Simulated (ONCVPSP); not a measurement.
## Pseudopotential generation for cobalt: ONCV, PBE, scalar-relativistic.

The input file (ONCVPSP 4.0.1):

```
# ATOM AND REFERENCE CONFIGURATION
# atsym  z   nc   nv     iexc    psfile
  Co 27.00    5    2        4      upf
#
#   n    l    f
    1    0    2.00
    2    0    2.00
    2    1    6.00
    3    0    2.00
    3    1    6.00
    3    2    7.00
    4    0    2.00
#
# PSEUDOPOTENTIAL AND OPTIMIZATION
# lmax
    3
#
#   l,   rc,      ep,       ncon, nbas, qcut
    0    1.65    0.00    4    8    3.60
    1    1.60    0.44    4    7    4.10
    2    1.55    0.00    4    9    8.10
    3    1.35    0.46    4    9    9.30
#
# LOCAL POTENTIAL
# lloc, lpopt,  rc(5),   dvloc0
    3    5    1.35    0.00
#
# VANDERBILT-KLEINMAN-BYLANDER PROJECTORs
# l, nproj, debl
    0    3    1.70
    1    2    3.10
    2    2    2.40
    3    0    3.50
#
# MODEL CORE CHARGE
# icmod, fcfact, rcfact
    1    0.65    0.00
#
# LOG DERIVATIVE ANALYSIS
# epsh1, epsh2, depsh
   -2.00    5.00    0.02
#
# OUTPUT GRID
# rlmax, drl
    6.00    0.01
#
# TEST CONFIGURATIONS
# ncnf
    4
# nvcnf
#   n    l    f
    2
    3    2    7.00
    4    0    1.00
#
    2
    3    2    7.00
    4    0    0.00
#
    2
    3    2    6.00
    4    0    0.00
#
    3
    3    2    6.00
    4    0    2.00
    4    1    1.00
#
```

Command:

```bash
oncvpsp.x < Co.dat > Co.out
```

Output (shortened: citation, most of the input echo, consistency checks and plot data are left out):

```
ONCVPSP  (Optimized Norm-Conservinng Vanderbilt PSeudopotential)
scalar-relativistic version 4.0.1

#   n    l    f        energy (Ha)
    1    0    2.00    -2.7904129E+02
    2    0    2.00    -3.3037771E+01
    2    1    6.00    -2.8294827E+01
    3    0    2.00    -3.7633027E+00
    3    1    6.00    -2.4121014E+00
    3    2    7.00    -3.0149814E-01
    4    0    2.00    -2.0102196E-01

Reference configufation results
  iterations    28
  all-electron total energy (Ha)   -1.39314596D+03

Begin loop to  construct optimized pseudo wave functions
and semi-local pseudopoentials for all angular momenta

   Wellstate for l =  0  n =  5
     eigenvalue =   1.4990
     asymptotic potential =   1.9990
     half-point radius =  3.0996

   Wellstate for l =  0  n =  6
     eigenvalue =   3.1990
     asymptotic potential =   3.6990
     half-point radius =  3.3358

Calculating optimized projector #   1

 for l=   0

    Fraction of norm inside rc  0.106339
    Optimizing pswf for qcut=   3.59 a_B^-1,  ecut=   6.44 Ha

optimize: ERROR ps0norm > uunorm, code will stop
```

The run stopped because the continuity conditions at rc already need more norm inside rc than the all-electron wave has, so norm conservation cannot be met.

The run took about 0.39 s on one core of a shared server CPU.
